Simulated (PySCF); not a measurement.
# What settings do to a single point of [Gd(mal)]2+

The sound run of [Gd(mal)]2+ (singlet in the valence; each metal's 4f electrons, 7 of them, lie in its core potential, out of spins and levels) uses PySCF 2.14.0, RKS PBE, Gd lcecp-1-SVP with ECP53, O def2-SVP, C def2-SVP, H def2-SVP; non-relativistic Hamiltonian with scalar-relativistic core potentials where named; density fitting; no spin-orbit coupling, grid (50, 194), threshold 1e-8 Eh and 55 cycles, at the relaxed geometry:

```xyz
9

Gd    0.0000    0.0000   -0.5441
O     1.3167    0.0000    1.0665
O    -1.3167    0.0000    1.0665
C     1.2293    0.0000    2.3805
C    -1.2293    0.0000    2.3805
C     0.0000    0.0000    3.0563
H     2.1959    0.0000    2.9250
H    -2.1959    0.0000    2.9250
H     0.0000    0.0000    4.1577
```

There Gd1 has a Mulliken charge of 1.73 e and the dipole about the centre of mass is 0.42 D. Each run below changes one thing and starts from free metal ions and neutral atoms unless it says otherwise; with 55 cycles, smearing, a level shift and second-order steps follow where DIIS fails, and their cycles count. Energy shifts count from the sound run. On f atoms grids over 110 angular points are at least (60, 302).

| change | outcome | cycles | energy shift (eV) | largest force component (eV/Å) | charge on Gd1 (e) | dipole about the centre of mass (D) |
| --- | --- | --- | --- | --- | --- | --- |
| threshold 1e-06 | converged | 10 | 0.0000 | 0.00 | 1.73 | 0.42 |
| start from the bare core Hamiltonian, limit 62 cycles | converged | 22 | 0.0000 | 0.00 | 1.73 | 0.42 |
| spin (2S) set to 12, limit 95 cycles | not converged | 95 | – | – | – | – |

Problem. How does the run with this change end: all coordinates × 0.94?

Solution. outcome converged, cycles 11, energy shift (eV) 1.46, largest force component (eV/Å) 5.37, charge on Gd1 (e) 1.63, dipole about the centre of mass (D) 0.58.

Forces carry noise of the integration grid, about 0.01 to 0.03 eV/Å.

An lcecp potential fixes the number of 4f electrons, so in runs with it no electron can move into or out of that shell.

Cost: 6 timed runs behind this (inputs of 9 atoms; 1 unconverged or failed) lasted 5.5 to 38 s of wall time each (median 13 s), on 2 threads of Intel Xeon 6975P-C (Granite Rapids). The hosts were shared, so the times are rough.
